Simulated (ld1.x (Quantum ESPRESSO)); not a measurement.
**Transferability test, TM potential for protactinium (Pa)**

protactinium (Pa), norm-conserving Troullier–Martins (Kleinman–Bylander form), made with ld1.x (Quantum ESPRESSO) 7.5 (PW91, fully relativistic). Core [Xe] 4f14, reference 5d10 5f2 6s2 6p6 6d1 7s1.5 7p0 (charge +0.5). Waves: 6p (bound): rc 3.00 bohr; 5d (bound): rc 1.10 bohr; 5f (bound): rc 1.40 bohr; 6s (bound): rc 1.55 bohr. Local part: the s channel. Core correction: none.

Open shells are filled in proportion to 2j + 1 (rel_dist='average').

Occupied shells without a wave of their own: 6d, 7s. They enter only through the test configuration that unscreens the potential.

Energies are relative to the spin-unpolarised reference configuration 5d10 5f2 6s2 6p6 6d1 7s1.5 7p0; without spin polarisation the order of configurations can differ from experiment. Not all tests gave a result: 4 of 7 tests not solved or not reliable. Left out of the table: 5d10 5f2 6s2 6p6 6d1 7s2 7p0 (pseudo-atom not self-consistent, printed error -9.9 eV); 5d9 5f2 6s2 6p6 6d1 7s2 7p0 (pseudo-atom not self-consistent, printed error -18.4 eV); 5d10 5f2 6s2 6p6 6d1 7s1 7p1 (pseudo-atom not self-consistent, printed error -2.4 eV); 5d10 5f1 6s2 6p6 6d1 7s2 7p0 (pseudo-atom not self-consistent, printed error -16.3 eV). The frozen-core shift is the all-electron ΔE with the core orbitals held at their reference shape minus the fully relaxed ΔE.

```tsv
valence configuration	charge	ΔE all-electron (eV)	error AE − PS (meV)	frozen-core shift (meV)
5d10 5f2 6s2 6p6 6d1 7s1 7p0	+1	3.942	+3748	0.0
5d10 5f2 6s2 6p6 6d1 7s0 7p0	+2	15.800	+15266	0.0
5d10 5f2 6s2 6p6 6d2 7s0 7p0	+1	5.339	+15328	0.0
```

Levels in the configuration 5d10 5f2 6s2 6p6 6d1 7s1 7p0:

```tsv
level	all-electron (eV)	pseudo (eV)
5d j=3/2	-103.020	-116.086
5d j=5/2	-95.609	-108.589
5f j=5/2	-8.589	-19.660
5f j=7/2	-7.881	-18.828
6s j=1/2	-51.447	-62.259
6p j=1/2	-34.511	-44.913
6p j=3/2	-26.330	-35.970
6d j=3/2	-8.191	-14.388
6d j=5/2	-7.639	-13.896
7s j=1/2	-9.168	-0.339
```

These tests converged, but a pseudo level misses the all-electron one widely, so the file describes the atom poorly there or has found another state: 5d10 5f2 6s2 6p6 6d1 7s1 7p0: 5d by 13.1 eV; 5d10 5f2 6s2 6p6 6d1 7s0 7p0: 5f by 4.3 eV; 5d10 5f2 6s2 6p6 6d2 7s0 7p0: 5f by 4.0 eV. ld1.x printed “convergence not achieved” for 3 of the counted tests; their residual had stalled under 1e-8, short of the target of 1e-14. The 6d, 7s levels have no wave, so the channel is fitted at the deeper level alone: the likely source of the large errors.

A Bessel basis up to 400 Ry misses an occupied level by 1.19 Ry, so cutoffs and ghosts were not judged. The potential misses its own reference levels by up to 16.2 eV, so it is not fit for use.

The run behind this needed 16 s of wall time on one thread (processor not recorded).
